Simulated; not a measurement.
A geometry optimisation was started from the structure below. 1,3,5-trisilacyclohexane, multiplicity 3.

```xyz
18

C     -0.7172     1.3082    -1.0052
Si     1.0977     1.4582    -0.4103
C      1.7747    -0.2456    -0.1974
Si     0.7484    -1.3809     0.9808
C     -1.0497    -1.4621     0.3334
Si    -1.8260     0.2463     0.1287
H     -0.7238     0.8711    -2.0013
H     -1.1412     2.3321    -1.0933
H      1.8480     2.2302    -1.3449
H      1.1056     2.1722     0.9329
H      1.8792    -0.7721    -1.1615
H      2.7770    -0.2268     0.1786
H      1.3426    -2.7462     1.0042
H      0.7728    -0.8369     2.2949
H     -1.6456    -2.0426     1.0285
H     -1.0763    -1.9628    -0.6529
H     -1.9603     0.9078     1.4397
H     -3.2060     0.1497    -0.4549
```
Charge 0, spin multiplicity 3.

**Question.** Describe the outcome of relaxing it with PBE0/def2-SVP, unrestricted.

**Answer.** After 44 energy evaluations the energy has fallen by 83.0 kcal/mol and it ends as a complex of C3H11Si3 + H (closest contact H7···H18 3.0 Å), SMILES C1[SiH]C[SiH2]C[SiH2]1.[H]. Against the intended bonding: No longer counted as bonds: Si6–H18 (1.50 → 4.23 Å). The end point (C1): very flat minimum (lowest mode 10 cm⁻¹; its symmetry is not resolved).

Final geometry:
```xyz
18

C     -0.7123     1.6010    -0.3556
Si     1.1694     1.4588    -0.3283
C      1.6709    -0.3564    -0.4364
Si     0.8760    -1.4563     0.8737
C     -0.9995    -1.2535     0.8196
Si    -1.5619     0.5450     0.9609
H     -1.0776     1.2874    -1.3524
H     -1.0040     2.6573    -0.2283
H      1.7656     2.2332    -1.4647
H      1.6913     2.0437     0.9480
H      1.3874    -0.7389    -1.4335
H      2.7692    -0.4387    -0.3676
H      1.2510    -2.8900     0.6492
H      1.3773    -1.0590     2.2281
H     -1.4581    -1.8494     1.6267
H     -1.3744    -1.6689    -0.1356
H     -3.0575     0.6636     0.8838
H     -2.7129    -0.7791    -2.8876
```

At this level the state lies 92.4 kcal/mol above the end found at multiplicity 1. At the end point <S²> = 2.00. Which piece holds the spin is not read from the run. Distances between the pieces and their soft modes are only loosely converged. Bonds are judged by distance (1.2 times the sum of covalent radii, 1.32 for bridging hydrogen, 1.5 where pieces are held stiffly; atoms across a flat four-ring of two O, N, S or halogen bridges, and doubly bridged s-block atoms, are not joined).

The first relaxation and Hessian took roughly 30 core-minutes.
